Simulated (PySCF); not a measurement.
Species: C2H9B2NO.
SMILES with atom numbers: `[BH2:1][CH2:2][B:3]([NH2:4])[O:5][CH3:6]` (hydrogens: H7, H8 on B1; H9, H10 on C2; H11, H12 on N4; H13, H14, H15 on C6)

Torsions of this conformer, `[BH2:1][CH2:2][B:3]([NH2:4])[O:5][CH3:6]`: B1–C2–B3–N4 97°, C2–B3–O5–C6 0°, H–N4–B3–C2 -179°, H–N4–B3–C2 -3°.

The closed-shell ground state was solved at several levels (PySCF, density fitting, gas phase, non-relativistic). Geometry: GFN2-xTB, one conformer, isolated molecule.

| level | basis functions | HOMO (eV) | LUMO (eV) | gap (eV) | dipole (D) |
| --- | --- | --- | --- | --- | --- |
| B3LYP/def2-SVPD | 195 | -7.30 | -1.37 | 5.93 | 0.80 |
| B3LYP/pcJ-1 | 252 | -7.14 | -1.29 | 5.85 | 0.81 |

(1) Estimate the row for PBE0/pcSseg-1, a basis of 147 functions; the other rows only guide the guess.

(2) Over all these levels, which gives the widest orbital gap and which the narrowest?

(3) How far do the dipole and the HOMO energy spread over the levels?

## Answers

(1) HOMO -7.42 eV, LUMO -1.08 eV, gap 6.34 eV, dipole 0.79 D.

(2) PBE0/pcSseg-1 (global hybrid, 25 % exact exchange) has the widest, 6.34 eV, and B3LYP/pcJ-1 (global hybrid, 20 % exact exchange) the narrowest, 5.85 eV. Functional and basis both differ between the two, so the spread mixes both effects.

(3) The dipole runs from 0.79 to 0.81 D (mean 0.80 D) and the HOMO from -7.42 to -7.14 eV.

Wall times with 15 atoms in the input: PBE0/pcSseg-1 NMR shielding, 17 s on one thread of Arm Neoverse V1; B3LYP/pcJ-1 indirect spin-spin coupling, 53 s on one thread of Arm Neoverse V1; TDDFT B3LYP/def2-SVPD, 58 s on one thread of Intel Xeon at 2.5 GHz. Each time covers all that its run computed. The hosts were shared with other jobs, which can slow a run.
